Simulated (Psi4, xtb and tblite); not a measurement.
Internal rotation in SMILES N#CC[SiH2]c1ccco1. Scanned: dihedral C2–C3–Si4–C5; all other coordinates were relaxed at GFN2-xTB. Points at φ and −φ are mirror images. Heavy atoms are numbered in the order of the SMILES N#CC[SiH2]c1ccco1, hydrogens after them in the order of the atoms that carry them; the mirror image has the same energies with the sign of each dihedral reversed.

- PBE/def2-SVP // GFN2-xTB (Psi4)
- GFN2-xTB (xtb and tblite)
- PBE-D3(BJ)/def2-SVP // GFN2-xTB (Psi4)

Energies relative to the lowest point of each profile, in eV:

```csv
φ / °,PBE/def2-SVP,GFN2-xTB
-160,0.044,0.019
-140,0.084,0.047
-80,0.030,0.016
-60,0.000,0.000
-20,0.051,0.050
0,0.077,0.066
20,0.051,0.050
40,0.023,0.018
60,0.000,0.000
80,0.030,0.016
160,0.044,0.019
180,0.024,0.005
```

Q: What does PBE-D3(BJ)/def2-SVP give at the same points?

A: -160: 0.061; -140: 0.101; -80: 0.036; -60: 0.000; -20: 0.051; 0: 0.077; 20: 0.051; 40: 0.022; 60: 0.000; 80: 0.036; 160: 0.061; 180: 0.041 (eV).
